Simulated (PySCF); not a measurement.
A PySCF script (with the pyscf-properties extension) for the NMR shieldings of `Cc1cnn(C2CC2)c1C`, C₈H₁₂N₂, on a GFN2-xTB geometry:

```python
import basis_set_exchange as bse
import numpy as np
from pyscf import gto, dft
from pyscf.prop import nmr

atoms = """
C    -3.178295   -0.220711    0.316033
C    -1.804468    0.145938   -0.129879
C    -1.425531    1.229943   -0.935964
N    -0.121070    1.255439   -1.126463
N     0.365542    0.206987   -0.463423
C     1.757519   -0.074591   -0.429030
C     2.638189    0.720287    0.499053
C     2.703417    0.943015   -0.980579
C    -0.612746   -0.493887    0.163198
C    -0.330937   -1.701594    0.981165
H    -3.284153   -0.088961    1.393664
H    -3.910508    0.411239   -0.180305
H    -3.397300   -1.261294    0.078569
H    -2.051601    1.979331   -1.378513
H     1.978148   -1.126846   -0.569617
H     3.454805    0.212226    0.988839
H     2.164823    1.480235    1.101448
H     2.257181    1.842394   -1.372577
H     3.567197    0.593569   -1.524399
H    -0.033459   -2.539033    0.347964
H    -1.222654   -1.987246    1.532258
H     0.475490   -1.507054    1.687709
"""
names = dict.fromkeys(["C", "N", "H"], "pcSseg-1")
basis = {el: gto.basis.parse(bse.get_basis(n, elements=[el], fmt="nwchem")) for el, n in names.items()}
mol = gto.M(atom=atoms, basis=basis, charge=0, verbose=0)
mf = dft.RKS(mol, xc="PBE0")
mf.grids.level = 2
mf.grids.alignment = dft.numint.BLKSIZE   # the property module wants whole blocks of grid points
mf.conv_tol = 1e-9
mf.kernel()

calc = nmr.RKS(mf)   # GIAO
C = mf.mo_coeff
Co = C[:, mf.mo_occ > 0]
resp = mf.gen_response(singlet=True, hermi=2)
def vind(x):   # induced exchange potential for any number of trial vectors
    d = np.einsum("pi,xij,qj->xpq", C, 2 * x.reshape(-1, C.shape[1], Co.shape[1]), Co, optimize=True)
    return np.einsum("xpq,pi,qj->xij", resp(d - d.transpose(0, 2, 1)), C, Co, optimize=True).ravel()
mo1, _ = nmr.rhf.solve_mo1(calc, with_cphf=vind)
sigma = calc.kernel(mo1)
for i, s in enumerate(sigma):   # ppm
    w = np.linalg.eigvalsh((s + s.T) / 2)
    print("%2d %-2s iso %8.1f  s11 %8.1f  s22 %8.1f  s33 %8.1f" % (i, mol.atom_pure_symbol(i), w.mean(), *w))
```

Q: What does it print?

A: 
```
 0 C  iso    175.6  s11    165.7  s22    171.8  s33    189.4
 1 C  iso     67.5  s11      2.2  s22     54.9  s33    145.5
 2 C  iso     46.0  s11    -39.9  s22     53.5  s33    124.2
 3 N  iso    -65.8  s11   -285.2  s22    -78.9  s33    166.7
 4 N  iso     31.9  s11    -75.4  s22     51.5  s33    119.4
 5 C  iso    155.5  s11    119.6  s22    135.0  s33    211.8
 6 C  iso    176.1  s11    143.5  s22    175.2  s33    209.5
 7 C  iso    181.8  s11    153.3  s22    180.6  s33    211.3
 8 C  iso     47.5  s11    -24.7  s22     38.4  s33    128.9
 9 C  iso    176.1  s11    165.0  s22    177.6  s33    185.6
10 H  iso     29.5  s11     24.6  s22     27.8  s33     36.2
11 H  iso     29.6  s11     24.3  s22     28.5  s33     36.0
12 H  iso     29.5  s11     24.2  s22     28.5  s33     35.8
13 H  iso     24.6  s11     21.7  s22     25.3  s33     26.7
14 H  iso     28.5  s11     21.1  s22     28.5  s33     35.9
15 H  iso     31.0  s11     25.7  s22     26.2  s33     41.1
16 H  iso     31.3  s11     26.3  s22     29.2  s33     38.4
17 H  iso     29.3  s11     22.1  s22     27.6  s33     38.2
18 H  iso     30.8  s11     24.7  s22     26.6  s33     41.1
19 H  iso     29.5  s11     24.8  s22     27.3  s33     36.3
20 H  iso     29.2  s11     23.4  s22     29.1  s33     35.1
21 H  iso     29.3  s11     23.5  s22     29.5  s33     34.8
```

These numbers come from an equivalent density-fitted implementation of the same equations, which agrees with the script to about 0.01 ppm for H and up to a few tenths of a ppm for heavy atoms, so last digits may differ.

Q: Turn these shieldings into chemical shifts. Chemical shifts δ = σref − σ; ¹³C (σ = 186.93 ppm) and ¹H (σ = 31.72 ppm) against TMS; ¹⁵N (σ = 267.73 ppm) against NH3, all at this level.

A: Averaging equivalent atoms: C 2: 141.0; C 8: 139.4; C 1: 119.4; C 5: 31.4; C 0: 11.3; C 9: 10.9; C 6/7: 8.0; N 3: 333.5; N 4: 235.9; H 13: 7.15; H 14: 3.18; H 19/20/21: 2.41; H 10/11/12: 2.18; H 16/17: 1.42; H 15/18: 0.81 ppm. Experimental scales use liquid or dissolved standards, which lie at an offset from isolated NH3 (liquid NH3: subtract about 20 ppm). Unscaled 15N shifts of sp2 nitrogen come out 20 to 40 ppm too high even then.

Size and cost of the density-fitted run: 230 basis functions, of the order of 2.2 core-minutes.
